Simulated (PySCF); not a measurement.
An unknown gives this computed stick spectrum. Level of theory: TDDFT B3LYP/def2-SVPD, vertical, gas phase, core orbitals frozen in the response (PySCF). Geometries: PBE0-D3(BJ)/def2-SVP, one conformer each.

```json
{"state": "S1", "ν̃ (cm⁻¹)": "56250", "f": "0.017", "main configurations (H = HOMO, L = LUMO)": "H-1/H→L (≥88%), H-1/H→L+1 (≥8%)"}
{"state": "S2", "ν̃ (cm⁻¹)": "56270", "f": "0.017", "main configurations (H = HOMO, L = LUMO)": "H-1/H→L (≥88%), H-1/H→L+1 (≥8%)"}
{"state": "S3", "ν̃ (cm⁻¹)": "57890", "f": "0.0026", "main configurations (H = HOMO, L = LUMO)": "H-2→L (95%)"}
{"state": "S4", "ν̃ (cm⁻¹)": "58100", "f": "0.0012", "main configurations (H = HOMO, L = LUMO)": "H-1/H→L+1 (≥86%)"}
{"state": "S5", "ν̃ (cm⁻¹)": "58110", "f": "0.0012", "main configurations (H = HOMO, L = LUMO)": "H-1/H→L+1 (≥86%)"}
{"state": "S6", "ν̃ (cm⁻¹)": "59190", "f": "0.0000", "main configurations (H = HOMO, L = LUMO)": "H-2→L+1 (96%)"}
{"state": "S7", "ν̃ (cm⁻¹)": "61460", "f": "0.0000", "main configurations (H = HOMO, L = LUMO)": "H-1/H→L+2 (≥40%), H-1/H→L+3 (≥33%)"}
{"state": "S8", "ν̃ (cm⁻¹)": "61800", "f": "0.015", "main configurations (H = HOMO, L = LUMO)": "H-1/H→L+3 (≥45%), H-1/H→L+2 (≥45%)"}
{"state": "S9", "ν̃ (cm⁻¹)": "62010", "f": "0.0001", "main configurations (H = HOMO, L = LUMO)": "H-1/H→L+2 (≥81%), H-1/H→L+3 (≥10%)"}
{"state": "S10", "ν̃ (cm⁻¹)": "62030", "f": "0.0010", "main configurations (H = HOMO, L = LUMO)": "H-1/H→L+3 (≥75%), H-1/H→L+2 (≥13%)"}
```

Triplets computed (Tamm–Dancoff): 6.84, 6.84, 7.07 eV.

Orbital energies (eV): HOMO-3 -8.68, HOMO-2 -7.64, HOMO-1 -7.45, HOMO -7.45, LUMO 0.36, LUMO+1 0.54, LUMO+2 1.05.

Task: Which structure fits?
A. `C#CC1CCCCC1`
B. `C1CC[Si]2(C1)CCCC2`
C. `CC1=C[C@@H]2CC[C@H]1C2`
D. `C=C(/C=C/C)C1CC1`

Result: B. Its S1, at 6.97 eV, is the highest among the candidates; the nearest of the others has S1 at 6.56 eV. Löwdin shares by element: HOMO (one of a set within 0.03 eV) carbon 44% or more, silicon 19% (atoms not listed hold the other 38%); LUMO carbon 15% or more, silicon 12% (atoms not listed hold the other 73%). At the same level the other candidates give, for their lowest levels:
- `C=C(/C=C/C)C1CC1`: 5.44 eV (f 0.561); 5.99 eV (f 0.000); 6.07 eV (f 0.023); 6.24 eV (f 0.018); 6.36 eV (f 0.022); HOMO -6.18, LUMO -0.83 eV
- `CC1=C[C@@H]2CC[C@H]1C2`: 5.89 eV (f 0.009); 6.27 eV (f 0.141); 6.46 eV (f 0.014); 6.81 eV (f 0.009); 7.00 eV (f 0.009); T1 4.08 eV; HOMO -6.29, LUMO 0.32 eV
- `C#CC1CCCCC1`: 6.56 eV (f 0.000); 6.73 eV (f 0.000); 6.74 eV (f 0.004); 7.04 eV (f 0.018); 7.06 eV (f 0.023); T1 5.39 eV; HOMO -7.33, LUMO 0.42 eV

Orbitals of the list HOMO-3 to LUMO+2 that lie within 0.01 eV of each other are written together with a slash and their weights summed (≥ marks a lower bound); for degenerate orbitals outside that list single weights are arbitrary.

Run times: 4 timed runs behind this (TDDFT B3LYP/def2-SVPD; inputs of 20 to 25 atoms) took 74 s to 5.6 min of wall time each, on one thread (processor not recorded).
